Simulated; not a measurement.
`[SiH3][Al]1[AlH][SiH2]1` → 2 Al• + 6 H• + 2 Si•  (atomization)

Gas-phase electronic energies from the program, PBE0-D4/def2-TZVP geometries. CBS: MP2 limit from def2 TZ/QZ plus the TZ coupled-cluster correction, frozen cores. This one scheme is used for every species, atoms too. Functionals use def2-TZVPP. B3LYP here is the variant with VWN-RPA as its local correlation; programs differ in this. HSE06 is defined as in plane-wave codes. Open shells (•) are unrestricted, without spin–orbit coupling. Spin–orbit coupling would lower the free atoms: a little for Al, Si. Close contacts that the SMILES don't draw, and that count in the energies: H···Al 1.88 Å in `[SiH3][Al]1[AlH][SiH2]1`.

| level | ΔE (kJ/mol) | difference from CCSD(T)/CBS |
| --- | --- | --- |
| LDA (SPW92) | 2820.7 | 280.0 |
| PBE-D4 | 2520.3 | -20.4 |
| BLYP-D4 | 2471.1 | -69.6 |
| B97M-V | 2611.1 | 70.4 |
| PBE0-D4 | 2513.2 | -27.5 |
| B3LYP-D4 | 2506.3 | -34.4 |
| r2SCANh-D4 | 2551.8 | 11.1 |
| r2SCAN0-D4 | 2536.3 | -4.4 |
| HSE06-D4 | 2514.9 | -25.8 |
| BHLYP-D4 | 2480.5 | -60.2 |
| CAM-B3LYP-D4 | 2499.6 | -41.1 |
| ωB97M-V | 2516.3 | -24.4 |
| B2PLYP | 2470.4 | -70.3 |
| PBE | 2497.6 | -43.1 |
| revPBE | 2427.2 | -113.5 |
| BLYP | 2423.9 | -116.8 |
| r2SCAN | 2557.7 | 17.0 |
| PBE0 | 2493.6 | -47.1 |
| B3LYP | 2469.3 | -71.4 |
| r2SCANh | 2545.8 | 5.1 |
| r2SCAN0 | 2529.6 | -11.1 |
| HSE06 | 2496.2 | -44.5 |
| BHLYP | 2445.4 | -95.3 |
| CAM-B3LYP | 2478.9 | -61.8 |
| LC-ωPBE | 2488.8 | -51.9 |
| HF/def2-SVP | 1840.3 | -700.4 |
| MP2/def2-SVP | 2320.9 | -219.8 |
| CCSD/def2-SVP | 2320.1 | -220.6 |
| CCSD(T)/def2-SVP | 2353.0 | -187.7 |
| HF/def2-TZVPP | 1849.2 | -691.5 |
| MP2/def2-TZVPP | 2438.8 | -101.9 |
| SCS-MP2/def2-TZVPP | 2458.1 | -82.6 |
| CCSD/def2-TZVPP | 2429.4 | -111.3 |
| CCSD(T)/def2-TZVPP | 2470.1 | -70.6 |
| HF/def2-QZVPP | 1852.3 | -688.4 |
| MP2/def2-QZVPP | 2480.4 | -60.3 |
| SCS-MP2/def2-QZVPP | 2505.3 | -35.4 |
| HF/CBS(def2) | 1852.9 | -687.8 |
| MP2/CBS(def2) | 2509.4 | -31.3 |
| CCSD/CBS(def2) | 2500.0 | -40.7 |
| CCSD(T)/CBS | 2540.7 | 0 |

(1) What do rigid-rotor, harmonic-oscillator terms from PBE0-D4/def2-TZVP frequencies (298.15 K, 1 bar) make of the CCSD(T)/CBS value? (Estimate.)

Largest T1 diagnostic among the species: 0.018.

Answers

(1) The program gave: ΔZPE = -126.0 kJ/mol, ΔH = +2451.0 kJ/mol, ΔS = 964 J/(mol·K), ΔG = +2163.7 kJ/mol. Open shells count their whole term as degenerate. Modes under 50 cm⁻¹ make the entropy rough.

At CCSD(T), def2-SVP lies −187.7 kJ/mol from the extrapolated value and def2-TZVPP −70.6 kJ/mol: correlation converges slowly with the basis, and small sets miss more of it in the bonded molecule than in its fragments. From BLYP to BHLYP (50 % exact exchange), in def2-TZVPP and without D4, ΔE moves by +21.5 kJ/mol. In def2-TZVPP, CCSD(T) changes the Hartree–Fock value by +620.8 kJ/mol (the triples alone add +40.6 kJ/mol) and MP2 changes it by +589.6 kJ/mol; breaking electron pairs costs correlation energy, which Hartree–Fock lacks.

For atomizations the MP2-based limit and the directly extrapolated one differ by several kJ/mol either way, and by 10 to 25 for some Ge, Se and Sn compounds, so smaller differences from it don't rank the levels.

Wall times of runs on species here (10 atoms): CCSD(T)/def2-SVP single point, 2.3 s; LC-wPBE/def2-TZVPP single point, 3.2 s; CAM-B3LYP-D4/def2-TZVPP single point, 4.5 s; r2SCANh-D4/def2-TZVPP single point, 6.5 s; MP2/def2-QZVPP single point, 25 s; CCSD(T)/def2-TZVPP single point, 4.6 min. They ran on 2 threads of AMD EPYC 9R14. The hosts were shared with other jobs. The program was a development build.
